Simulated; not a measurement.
Task: The mean radii <r> (bohr) of the occupied orbitals of an atom or ion are listed with their occupations. All-electron calculation, scalar-relativistic Kohn-Sham, Wu-Cohen GGA, spin-polarised, spherical densities, finite nucleus; Fermi nuclear charge, rms radius of each element as measured or else 0.836 A^(1/3) + 0.57 fm. Program: a radial shooting solver on a logarithmic mesh with Libxc functionals.

| orbital | occ. | <r> |
|---|---|---|
| 1s up | 1 | 0.009470 |
| 1s down | 1 | 0.009470 |
| 2s up | 1 | 0.03980 |
| 2s down | 1 | 0.03980 |
| 2p up | 3 | 0.04059 |
| 2p down | 3 | 0.04059 |
| 3s up | 1 | 0.1042 |
| 3s down | 1 | 0.1042 |
| 3p up | 3 | 0.1145 |
| 3p down | 3 | 0.1145 |
| 3d up | 5 | 0.1059 |
| 3d down | 5 | 0.1059 |
| 4s up | 1 | 0.2222 |
| 4s down | 1 | 0.2222 |
| 4p up | 3 | 0.2511 |
| 4p down | 3 | 0.2511 |
| 4d up | 5 | 0.2595 |
| 4d down | 5 | 0.2595 |
| 4f up | 7 | 0.2458 |
| 4f down | 7 | 0.2458 |
| 5s up | 1 | 0.4370 |
| 5s down | 1 | 0.4370 |
| 5p up | 3 | 0.5082 |
| 5p down | 3 | 0.5082 |
| 5d up | 5 | 0.5719 |
| 5d down | 5 | 0.5719 |
| 6s up | 1 | 0.8826 |
| 6s down | 1 | 0.8826 |
| 5f up | 7 | 0.6725 |
| 5f down | 7 | 0.6725 |
| 6p up | 3 | 1.105 |
| 6p down | 3 | 1.105 |
| 6d up | 5 | 1.553 |
| 6d down | 5 | 1.537 |
| 7s up | 1 | 2.182 |
| 7s down | 1 | 2.146 |
| 7p up | 2 | 3.530 |

Name the element and its charge. Open shells, if any, are filled with parallel spins first.

Result: Z = 114, flerovium, charge 0: Fl in [Rn] 5f14 6d10 7s2 7p2. The 1s radius gives Z: for a bare nucleus <r> = (2 gamma + 1)/(2Z) with gamma = sqrt(1 - (Z/c)^2), 0.009254 bohr for Z = 114, and screening makes it slightly larger (0.009470 here). The occupations add up to 114, and the charge is Z minus that.

Timing: the run behind this took 0.34 s on one thread (processor not recorded).
